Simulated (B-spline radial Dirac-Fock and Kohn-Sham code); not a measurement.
# Compton profile of Pa⁷²⁺

System: Pa⁷²⁺, 1s2 2s2 2p6 3s2 3p6 3d1.

Input of the calculation (task.json; shells as n, l, electrons):

```json
{"items": [{
  "Z": 91,
  "q": 72,
  "cfg": [[1, 0, 2], [2, 0, 2], [2, 1, 6], [3, 0, 2], [3, 1, 6], [3, 2, 1]],
  "A": 231,
  "rrms": 5.6995,
  "do": ["scatter"],
  "s": [0.0, 0.05, 0.1, 0.15, 0.2, 0.25, 0.3, 0.35, 0.4, 0.45, 0.5, 0.6, 0.7, 0.8, 0.9, 1.0, 1.1, 1.2, 1.4, 1.6, 1.8, 2.0, 2.5, 3.0, 3.5, 4.0, 5.0, 6.0],
  "pz": [0, 0.1, 0.14, 0.2, 0.29, 0.41, 0.59, 0.84, 1.2, 1.7, 2.4, 3.5, 4.9, 7.0, 10.0, 14.0, 20.0, 29.0, 41.0, 59.0, 84.0],
  "hv_scatter": [1000, 2000, 10000, 17479.3, 20000, 30000, 100000, 500000]
}]}
```

Command: `python xray_run.py task.json out`

Method: the impulse approximation on relativistic Hartree-Fock (Dirac-Fock) wave functions, averaged over the configuration. Computed with a radial B-spline solver. pz is in atomic units of momentum; subshell profiles are per electron, for a selection of subshells; open shells are spread over both j values by their weights.

```
  pz   J total  J 1s1/2   J 3s1/2   J 3d5/2
   0    0.4911  0.00756    0.0545    0.0231
0.84    0.4898  0.00756    0.0539    0.0231
 1.2    0.4885  0.00755    0.0533    0.0231
 1.7    0.4859  0.00755    0.0522    0.0231
 2.4    0.4808  0.00754    0.0500    0.0231
 3.5    0.4692  0.00753    0.0454    0.0231
 4.9    0.4484  0.00751    0.0382    0.0231
   7    0.4062  0.00745    0.0267    0.0229
  10    0.3322  0.00735    0.0136    0.0220
  14    0.2372  0.00716   0.00592    0.0189
  20    0.1464  0.00677   0.00480    0.0118
  29   0.08636  0.00604   0.00289   0.00396
  41   0.04568  0.00494  0.000568  0.000751
  59   0.01892  0.00339  0.000159  7.25e-05
  84  0.007276  0.00189  0.000131  5.00e-06
```

J(0) = 0.4911. The 3p3/2 subshell gives the largest part, 28 %.

Mean momentum ⟨p⟩ by subshell (a.u.): 1s1/2 109, 2s1/2 39.2, 2p1/2 50.7, 2p3/2 41.2, 3s1/2 20.9, 3p1/2 24.7, 3p3/2 21.9, 3d3/2 26.1, 3d5/2 25.2.
